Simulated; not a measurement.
Values are calculated unless marked as measured or tabulated.
Correlation energies from several functionals, in hartree. Species: Br2+ [Ar] 3d10 4s2 4p3; Po+ [Hg] 6p3; H 1s1; Kr3+ [Ar] 3d10 4s2 4p3. Level of theory: non-relativistic Kohn-Sham, exchange-only B88, spin-polarised, spherical densities, point nucleus (a radial shooting solver on a logarithmic mesh with Libxc functionals). Every spin shell is full or empty, so the densities are truly spherical. Functionals are evaluated on that one density, not self-consistently.

functional     Br2+      Po+           H     Kr3+
PW92        -3.0365  -8.6961   -0.021969  -3.0849
VWN5        -3.0511  -8.7316   -0.021929  -3.0996
Chachiyo    -2.9910  -8.6016   -0.021996  -3.0394
PBE         -1.6077  -5.1281  -0.0056752  -1.6278
PBEsol      -1.8413  -5.7378  -0.0076321  -1.8645
LYP         -1.6034  -4.5036           0  -1.6221
P86         -1.8297  -5.7625  -0.0023473  -1.8542
PW91        -1.7496  -5.5014  -0.0062942  -1.7736
AM05        -2.8070  -8.2036   -0.019187  -2.8533
revTPSS     -1.6345  -5.1664           0  -1.6540
SCAN        -1.6140  -5.1575           0  -1.6330
r2SCAN      -1.6269  -5.1758           0  -1.6465
Tao-Mo      -1.5363  -5.0136           0  -1.5569

Cost: 4 timed runs behind this took 0.05 to 0.3 s of wall time each, on one thread (processor not recorded).
